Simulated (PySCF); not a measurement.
PySCF was given this input:
```python
from pyscf import gto, scf, mp

mol = gto.M(
    atom='''
B    -0.910625    1.131495    0.290768
N    -1.376959   -0.125734    0.016191
B    -0.697194   -1.278310   -0.271863
N     0.738839   -1.115496   -0.281443
B     1.357802    0.123985   -0.015966
N     0.530975    1.231447    0.266511
H    -1.573257    2.068270    0.528503
H    -1.184589   -2.320098   -0.496074
H     1.295052   -1.931439   -0.487825
H     2.528002    0.230840   -0.029726
H     0.934891    2.135062    0.461604
''',
    basis='6-31g**',
    charge=0,
    spin=1,
    verbose=4,
)

mf = scf.UHF(mol)
mf.kernel()

pt = mp.MP2(mf, frozen=6)
pt.kernel()
print('E(MP2) = %.10f' % pt.e_tot)
```

Q: What does this run give for the nuclear repulsion energy, SCF-reference HOMO energy, SCF-reference Mulliken (on the basis functions themselves) charges in atom order?

A: 
The nuclear repulsion energy is 190.9425 Eh, the SCF-reference HOMO energy comes out as -10.87 eV and the SCF-reference Mulliken (on the basis functions themselves) charges in atom order comes out as B1 0.49, N2 -0.39, B3 0.49, N4 -0.72, B5 0.52, N6 -0.72, H7 -0.08, H8 -0.08, H9 0.29, H10 -0.10, H11 0.29.

These values belong to the state on which the SCF converged, which isn't shown to be the lowest.
